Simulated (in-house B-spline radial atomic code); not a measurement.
Rf²⁺. Computed with a B-spline radial atomic code. Model: all-electron spherical atom, spin shells full or empty, radial basis limit, no spin-orbit coupling, Breit or QED, empty-state partial waves extrapolated as (l+1/2)^-4, RPA, G0W0 and static COHSEX of the highest shell as one setting changes (uncorrelated shells keep exact exchange).

Empty levels are discrete states of a finite basis, so the steps are uneven.

Without the two-electron picture change, core correlation of heavy ions comes too large.

Given: element Rf; charge 2; filled core Rn; hamiltonian one-electron scalar X2C; mean-field start PBE0; highest l of empty states 9; nuclear rms radius 5.9532 fm; lowest nl shells left uncorrelated 15; highest mean-field shell 7s; box radius 17.55 bohr.

Shell: 5f 7 7, 7s 1 1 (electrons up and down).

```
highest empty level kept (hartree)  RPA correlation energy (hartree)  G0W0 level (eV)  G0W0 minus most complete (meV)  COHSEX level (eV)  linearised minus solved G0W0 (meV)
                                 3                          -0.29503            -23.5                           247.3            -25.093                                24.8
                                 6                          -0.55429          -23.618                           129.5             -25.31                                26.5
                              10.5                          -0.70269          -23.672                            75.8            -25.428                                27.3
                                18                                 ?                ?                               ?                  ?                                   ?
                                30                          -0.88648          -23.728                            19.2            -25.597                                28.2
                                54                          -0.92986          -23.739                             8.7            -25.632                                28.4
                                90                          -0.95729          -23.745                             2.4            -25.651                                28.5
                               180                                 ?                ?                               ?                  ?                                   ?
                               360                          -0.97044          -23.747                             0.2            -25.659                                28.6
                               750                          -0.97103          -23.747                               0            -25.659                                28.6
                              1800                          -0.97122          -23.748                               0             -25.66                                28.6
                              6000                          -0.97126          -23.748                               0             -25.66                                28.6
```

What follows for highest empty level kept = 18?

RPA correlation energy -0.79011 hartree; G0W0 level -23.704 eV; G0W0 minus most complete 43.5 meV; COHSEX level -25.52 eV; linearised minus solved G0W0 27.8 meV.

What follows for highest empty level kept = 180?

RPA correlation energy -0.9688 hartree; G0W0 level -23.747 eV; G0W0 minus most complete 0.6 meV; COHSEX level -25.657 eV; linearised minus solved G0W0 28.6 meV.

Run times: 12 timed runs behind this needed 0.8 to 1.1 s of wall time each (median 1 s), on one thread of Arm Neoverse V2. The hosts were shared, so the times are rough.
